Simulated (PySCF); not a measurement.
Stepwise substitution at one centre (In Br-N(CH3)2). All species are isolated molecules in the gas phase. One relaxed conformer stands for each flexible species; it need not be the lowest. Strings in code marks are SMILES.

The S1–T1 gap (TDA) from two functionals at the same geometries (B3LYP-D3(BJ)/def2-SVP), both in PySCF: PBE-D3(BJ)/def2-TZVP and B3LYP-D3(BJ)/def2-TZVP. B3LYP has the VWN-RPA correlation part, as in Gaussian. Excitations are Tamm–Dancoff values on a coarser integration grid. The basis has no diffuse functions, so Rydberg states are missing or too high.

```
species                                                                                                        PBE-D3(BJ)/def2-TZVP (eV)  B3LYP-D3(BJ)/def2-TZVP (eV)
-------------------------------------------------------------------------------------------------------------  -------------------------  ---------------------------
0 of 3 Br replaced by N(CH3)2 (`[Br][In]([Br])[Br]`)                                                                                0.28                         0.31
1 of 3 Br replaced by N(CH3)2 (`C[N](C)[In]([Br])[Br]` (C–N–In–Br torsion 180°))                                                    0.34                         0.37
2 of 3 Br replaced by N(CH3)2 (`[N]([In]([N](C)C)[Br])(C)C` (C–N–In–Br torsion 174°, Br–In–N–C torsion -11°))                       0.41                         0.46
3 of 3 Br replaced by N(CH3)2 (`C[N](C)[In]([N](C)C)[N](C)C`)                                                                       0.42                         0.48
```

Over these rows, drawn at random from the members with no instability flagged (it was tested for open shells, ions and some series alone), PBE minus B3LYP-D3(BJ): mean -0.04 eV, from -0.06 eV to -0.03 eV.
